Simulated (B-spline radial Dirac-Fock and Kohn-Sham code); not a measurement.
Compton profile of No⁷¹⁺

System: nobelium as No⁷¹⁺ in the configuration [Ar] 3d10 4s2 4p1.

Input of the calculation (task.json; shells as n, l, electrons):

```json
{"items": [{
  "Z": 102,
  "q": 71,
  "cfg": [[1, 0, 2], [2, 0, 2], [2, 1, 6], [3, 0, 2], [3, 1, 6], [3, 2, 10], [4, 0, 2], [4, 1, 1]],
  "A": 259,
  "rrms": 5.8989,
  "do": ["scatter"],
  "s": [0.0, 0.05, 0.1, 0.15, 0.2, 0.25, 0.3, 0.35, 0.4, 0.45, 0.5, 0.6, 0.7, 0.8, 0.9, 1.0, 1.1, 1.2, 1.4, 1.6, 1.8, 2.0, 2.5, 3.0, 3.5, 4.0, 5.0, 6.0],
  "pz": [0, 0.1, 0.2, 0.3, 0.4, 0.5, 0.6, 0.8, 1.0, 1.2, 1.4, 1.6, 1.8, 2.0, 2.5, 3.0, 4.0, 5.0, 7.0, 10.0, 15.0, 20.0, 30.0, 40.0, 60.0, 100.0],
  "hv_scatter": [5000, 8047.8, 10000, 17479.3, 20000, 50000, 100000, 200000]
}]}
```

Launch: `python xray_run.py task.json out`

Level of theory: the impulse approximation on configuration-average Dirac-Fock orbitals; a radial B-spline solver. pz is in atomic units of momentum; subshell profiles are per electron, for a selection of subshells; open shells are spread over both j values by their weights.

```csv
pz,J total,J 1s1/2,J 2p1/2,J 2p3/2,J 4p3/2
0,0.8414,0.00624,0.0107,0.0135,0.0560
0.5,0.8395,0.00624,0.0107,0.0135,0.0560
0.6,0.8386,0.00624,0.0107,0.0135,0.0560
0.8,0.8365,0.00624,0.0107,0.0135,0.0560
1,0.8338,0.00624,0.0107,0.0135,0.0560
1.2,0.8306,0.00624,0.0107,0.0135,0.0559
1.4,0.8268,0.00624,0.0107,0.0135,0.0559
1.6,0.8225,0.00624,0.0107,0.0135,0.0558
1.8,0.8177,0.00624,0.0107,0.0135,0.0557
2,0.8124,0.00624,0.0107,0.0135,0.0555
2.5,0.7975,0.00623,0.0107,0.0135,0.0549
3,0.7804,0.00623,0.0107,0.0135,0.0539
4,0.7419,0.00622,0.0107,0.0134,0.0504
5,0.7014,0.00621,0.0107,0.0134,0.0447
7,0.6261,0.00618,0.0107,0.0134,0.0294
10,0.5362,0.00612,0.0106,0.0133,0.0113
15,0.3982,0.00597,0.0103,0.0126,0.00634
20,0.2724,0.00576,0.00975,0.0114,0.00437
30,0.1299,0.00524,0.00783,0.00799,0.000642
40,0.06798,0.00463,0.00559,0.00478,0.000492
60,0.02381,0.00337,0.00238,0.00141,0.000222
100,0.006199,0.00158,0.000434,0.000136,2.10e-05
```

J(0) = 0.8414. The 4s1/2 subshell gives the largest part, 19 %.

Mean momentum ⟨p⟩ by subshell (a.u.): 1s1/2 138, 2s1/2 49.1, 2p1/2 63.0, 2p3/2 46.9, 3s1/2 24.3, 3p1/2 28.7, 3p3/2 24.1, 3d3/2 28.7, 3d5/2 27.5, 4s1/2 15.1, 4p1/2 16.9, 4p3/2 15.2.
